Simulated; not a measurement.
Isolated molecules relaxed with PBE0-D4/def2-TZVP; ΔE leaves out vibrations. CCSD(T)/CBS is the MP2 limit (def2-TZVPP, def2-QZVPP) plus CCSD(T) − MP2 in def2-TZVPP, frozen cores. Each species was taken in one conformer, which may not be the lowest.

Reaction (redistribution): `O[SiH2][SiH]1CO1` + `CN[SiH](C)O` → `C[SiH](O)N[SiH2]O` + `C[SiH]1CO1`

`O[SiH2][SiH]1CO1`:

```xyz
11

O     1.287    1.669    0.253
Si    0.760    0.615    1.407
Si   -0.791   -0.669    0.225
C    -0.418   -0.971   -1.528
O    -1.170    0.225   -1.158
H     0.665    1.807   -0.469
H     0.118    1.306    2.560
H     1.920   -0.157    1.917
H    -1.926   -1.390    0.856
H     0.560   -0.755   -1.954
H    -1.005   -1.679   -2.109
```

`CN[SiH](C)O`:

```xyz
14

C     0.466    0.617    1.763
N    -0.657    0.540    0.856
Si   -0.701   -0.328   -0.617
C     0.715    0.032   -1.764
O    -0.595   -1.961   -0.379
H     0.997    1.576    1.706
H     0.161    0.462    2.803
H     1.187   -0.168    1.525
H    -1.402    1.185    1.056
H    -2.013    0.055   -1.213
H     0.712    1.083   -2.065
H     1.672   -0.180   -1.280
H     0.654   -0.586   -2.663
H    -1.196   -2.327    0.271
```

`C[SiH](O)N[SiH2]O`:

Cartesian coordinates in Å:
```
C -1.190 1.310 -1.852
Si -0.416 0.776 -0.256
O -1.618 0.752 0.869
N 0.358 -0.767 -0.420
Si 1.403 -1.392 0.779
O 0.720 -1.022 2.245
H -1.699 2.268 -1.727
H -1.933 0.580 -2.185
H -0.436 1.419 -2.634
H 0.669 1.694 0.187
H -1.366 0.327 1.694
H -0.093 -1.447 -1.015
H 1.528 -2.859 0.577
H 2.753 -0.767 0.761
H 1.320 -0.870 2.977
```

`C[SiH]1CO1`:

Cartesian coordinates in Å:
```
C -1.310 0.872 -0.038
Si 0.117 -0.178 -0.575
C 1.456 -0.690 0.521
O 0.356 -1.625 0.205
H -1.198 1.897 -0.402
H -1.380 0.892 1.051
H -2.247 0.476 -0.439
H 0.309 -0.201 -2.044
H 2.419 -1.032 0.147
H 1.478 -0.411 1.574
```

| species | CCSD(T)/CBS(def2) energy (Eh) |
| --- | --- |
| `O[SiH2][SiH]1CO1` | -770.18524 |
| `CN[SiH](C)O` | -500.56717 |
| `C[SiH](O)N[SiH2]O` | -826.86065 |
| `C[SiH]1CO1` | -443.95856 |

(1) Work out ΔE.

Largest T1 diagnostic among the species: 0.014.

## Answers

(1) ΔE = (-826.86065) + (-443.95856) − (-770.18524) − (-500.56717) = -0.06680 Eh = -41.9 kcal/mol.

From PBE to PBE0 (25 % exact exchange), in def2-TZVPP and without D4, ΔE moves by −2.5 kcal/mol.

Wall times of runs on species here (10 to 15 atoms): PBE0-D4/def2-TZVPP single point (4 runs), 3.1 to 4 s each on 2 to 4 threads, plus one NVIDIA H100 GPU for one of the runs; MP2/def2-QZVPP single point (4 runs), 4.5 to 35 s each on 2 to 4 threads, plus one NVIDIA H100 GPU for one of the runs; CCSD(T)/def2-TZVPP single point (4 runs), 8 s to 5.6 min each on 2 to 4 threads, plus one NVIDIA H100 GPU for one of the runs; PBE0-D4/def2-TZVP vibrational analysis (2 runs), 2.3 to 3.7 min each on 2 to 4 threads. They ran on various AMD EPYC and Arm Neoverse processors (where recorded). Some hosts and some GPUs were shared with other jobs. The program was a development build.
